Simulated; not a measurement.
Gas-phase reaction R1 + R2 → P1 + P2, each structure at its B3LYP-D3(BJ)/def2-TZVP stationary point, reached from a drawn start (curvature not checked).
P1, C2H7GaO (SMILES [CH3][Ga]([CH3])[OH]) (charge 0, multiplicity 1):
```tsv
atom	x (Å)	y (Å)	z (Å)
C	1.3894	-1.3185	0.2277
Ga	0.1709	0.2266	0.1546
C	-1.6384	0.4081	-0.6284
O	0.8725	1.6987	0.9457
H	2.2662	-1.0756	0.8263
H	0.8905	-2.1876	0.6601
H	1.7148	-1.5936	-0.7776
H	-1.6329	1.1685	-1.4120
H	-2.3485	0.7273	0.1369
H	-1.9900	-0.5294	-1.0586
H	0.3056	2.4752	0.9253
```
P2, CH4 (SMILES C) (charge 0, multiplicity 1, Z-matrix in Å and degrees):
```
C
H 1 1.0892
H 1 1.0892 2 109.47
H 1 1.0892 2 109.47 3 -120.00
H 1 1.0892 2 109.47 4 -120.00
```
R1: C3H9Ga (SMILES [CH3][Ga]([CH3])[CH3]), charge 0, multiplicity 1.
R2, H2O (SMILES O) (charge 0, multiplicity 1):
```csv
atom,x (Å),y (Å),z (Å)
O,0.0000,0.0000,0.3896
H,0.0000,0.7650,-0.1949
H,0.0000,-0.7650,-0.1949
```

P less R. No zero-point or thermal terms; no spin–orbit coupling. One arrangement of each flexible species, with no search for the lowest.

Correlated levels freeze the cores. In cc and def2 sets filled d and f shells under p-block atoms count as core. CBS: X⁻³ extrapolation of the correlation energy, Hartree–Fock from the larger set.

Codes used: unnamed code (Gaussian basis) for Hartree–Fock, density functionals and correlated methods. All values are computed, each at the level named.

**Question.** What is the computed reaction energy (MP2/cc-pVDZ)?

**Answer.** -26.9 kcal/mol

**Question.** Estimate the reaction energy that CCSD(T)/CBS(cc-pVTZ, cc-pVQZ) returns for this input.

**Answer.** -24.6 kcal/mol

**Question.** Estimate the reaction energy that HF/cc-pVTZ returns for this input.

**Answer.** -25.3 kcal/mol

The program is a first-principles code.
